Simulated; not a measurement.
Reactions of C2H7NO2 (`CNC(O)O`).

Program: an electronic-structure code. Geometries: PBE0-D4/def2-TZVP. ΔE: electronic, gas phase. CCSD(T)/CBS is the MP2 limit (def2-TZVPP, def2-QZVPP) plus CCSD(T) − MP2 in def2-TZVPP, frozen cores. This one scheme is used for every species. Functionals use def2-TZVPP. One conformer a species, not always the lowest. Close contacts that the SMILES don't draw, and that count in the energies: O···B 1.66 Å in `BC(O)O`.

| reaction | ωB97X-V (kJ/mol) | B2PLYP (kJ/mol) | HF/CBS(def2) (kJ/mol) | MP2/CBS(def2) (kJ/mol) | CCSD(T)/CBS(def2) (kJ/mol) |
| --- | --- | --- | --- | --- | --- |
| `CNC(O)O` + `C[SiH](N)O` → `CN[SiH](C)O` + `NC(O)O` | 3 | 2 | 3 | 3 | 3 |
| `CNC(O)O` + `COB(O)S` → `COB(S)OC` + `NC(O)O` | 16 | 14 | 11 | 20 | 17 |
| `CNC(O)O` + BH₃ → `BC(O)O` + CH₃NH₂ | -13 | -19 | 26 | -18 | -16 |
| `CNC(O)O` + NH₃ → `CNC(N)O` + H₂O | 2 | 1 | 5 | -7 | -4 |
| `CNC(O)O` + `N[SiH3]` → `OC(O)N[SiH3]` + CH₃NH₂ | 11 | 10 | 10 | 11 | 10 |

Largest T1 diagnostic: 0.013, for `BC(O)O`.

Wall-clock times of runs on species here: CCSD(T)/def2-TZVPP single point (14 runs), 0.3 s to 5.6 min each. They ran on 2 to 4 threads of various AMD EPYC, Arm Neoverse and Intel Xeon processors (where recorded), plus one NVIDIA H100 GPU for 2 of the runs. Some shared hosts and GPUs; development build.
